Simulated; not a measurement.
Computed with an electronic-structure code on PBE0-D4/def2-TZVP structures; ΔE is electronic, products minus reactants. CCSD(T)/CBS adds triple-zeta CCSD(T) − MP2 to the extrapolated MP2 energy (def2 sets, frozen cores). DFT in def2-TZVPP. Each species was taken in one conformer, which may not be the lowest.

Consider the redistribution: `B[SiH2][B](O)[AlH2]` + `CB[SiH2]C` → `B[SiH2]BO` + `C[SiH2][B](C)[AlH2]`.

```json
{"level": "PBE-D4", "ΔE (kcal/mol)": "0.2"}
{"level": "PBE0-D4", "ΔE (kcal/mol)": "-2.0"}
{"level": "ωB97X-V", "ΔE (kcal/mol)": "-5.4"}
{"level": "PBE", "ΔE (kcal/mol)": "0.1"}
{"level": "r2SCAN", "ΔE (kcal/mol)": "-0.6"}
{"level": "HF/def2-QZVPP", "ΔE (kcal/mol)": "-9.9"}
{"level": "HF/CBS(def2)", "ΔE (kcal/mol)": "-9.9"}
{"level": "MP2/CBS(def2)", "ΔE (kcal/mol)": "-5.2"}
```

Task: What does CCSD(T)/CBS give? (An estimate is asked.)

Result: Computed: -4.5 kcal/mol. The listed levels differ from it by 4.7, 2.5, -0.9, 4.6, 3.9, -5.4, -5.4, -0.7 kcal/mol.

Largest T1 diagnostic among the species: 0.020, so the coupled-cluster value is less sure than usual.

From PBE to PBE0 (25 % exact exchange), in def2-TZVPP and without D4, ΔE moves by −2.3 kcal/mol. In def2-TZVPP, CCSD(T) changes the Hartree–Fock value by +5.2 kcal/mol (the triples alone add +1.2 kcal/mol) and MP2 changes it by +4.5 kcal/mol.

CCSD(T)/CBS has its own doubt, a few kJ/mol and more with outer-core shells, so smaller differences from it don't rank the levels.

Wall times of runs on species here (10 to 15 atoms): PBE-D4/def2-TZVPP single point (4 runs), 1.9 to 4 s each; wB97X-V/def2-TZVPP single point (4 runs), 6 to 13 s each; PBE0-D4/def2-TZVP relaxation (4 runs), 27 to 75 s each; CCSD(T)/def2-TZVPP single point (4 runs), 48 s to 18 min each. They ran on 2 to 4 threads of various Arm Neoverse and Intel Xeon processors. The hosts were shared with other jobs. The program was a development build.
